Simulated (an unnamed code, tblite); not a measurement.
Cost and result up the ladder for W(C(OH)H)(CO)5 (C₆H₂O₆W) (15 atoms). The state is a singlet with charge 0. Geometry: PBE0-D4/def2-SVP.

```csv
atom,x (Å),y (Å),z (Å)
W1,-0.1781,0.3646,0.1542
C2,0.4036,-1.4825,-0.6672
O3,1.6268,-1.9615,-0.7368
H4,-0.3211,-2.1985,-1.1132
H5,1.6578,-2.8332,-1.1591
C6,-0.7941,2.1914,0.9574
O7,-1.1255,3.1937,1.3987
C8,1.3556,1.3037,-0.8732
O9,2.2128,1.8057,-1.4396
C10,-1.6842,-0.6068,1.1833
O11,-2.5190,-1.1529,1.7455
C12,1.1540,0.0910,1.7152
O13,1.8998,-0.0668,2.5678
C14,-1.4819,0.6122,-1.4277
O15,-2.2067,0.7400,-2.3053
```

The unnamed code on 4 threads of Arm Neoverse V2 on a shared host; xTB runs through tblite. Times are rough, summed over both states, and most runs start from the orbitals of an earlier one. PBE0-D4/def2-TZVP serves as the yardstick here, not as an exact answer. Differences are given only for rows in sets of like size (and for xTB, whose basis is part of the method), since another set adds its own error. The other state is a triplet at its own geometry, which has other bonds, so the gap mixes isomer and spin.

In the def2 sets W takes a core potential; there is no spin–orbit coupling. The xTB rows come from tblite. Correlated methods freeze 12 core orbitals; core or outer-core shells of W are correlated, in sets that lack core-valence functions. The rows differ in basis, and correlated rows in double-zeta sets carry the largest basis error.

Second-order perturbation terms are unreliable where d shells bring near-degenerate states, and here MP2/def2-SVP lies more than 0.4 eV from the median of the functionals without such a term.

Correlated methods converge slowly with the basis, most of all in double-zeta sets.

xTB has no spin-polarisation term.

| level | functions | wall time | triplet − singlet (eV) | difference from PBE0-D4/def2-TZVP (eV) | remarks |
| --- | --- | --- | --- | --- | --- |
| GFN1-xTB | 61 | – | 1.80 | -0.03 | – |
| GFN2-xTB | 59 | – | 1.43 | -0.41 | – |
| MP2/def2-SVP | 210 | 18 s | 2.70 | – | test for broken spin undecided (singlet) |
| PBE-D4/def2-TZVP | 424 | 20 s | 1.86 | 0.03 | – |
| r2SCAN-D4/def2-TZVP | 424 | 45 s | 1.82 | -0.01 | – |
| BHLYP-D4/def2-TZVP | 424 | 49 s | 1.99 | 0.15 | – |
| PBE0-D4/def2-TZVP (with forces) | 424 | 64 s | 1.83 | 0.00 | – |
| B97M-V/def2-TZVP | 424 | 92 s | 1.99 | 0.16 | – |
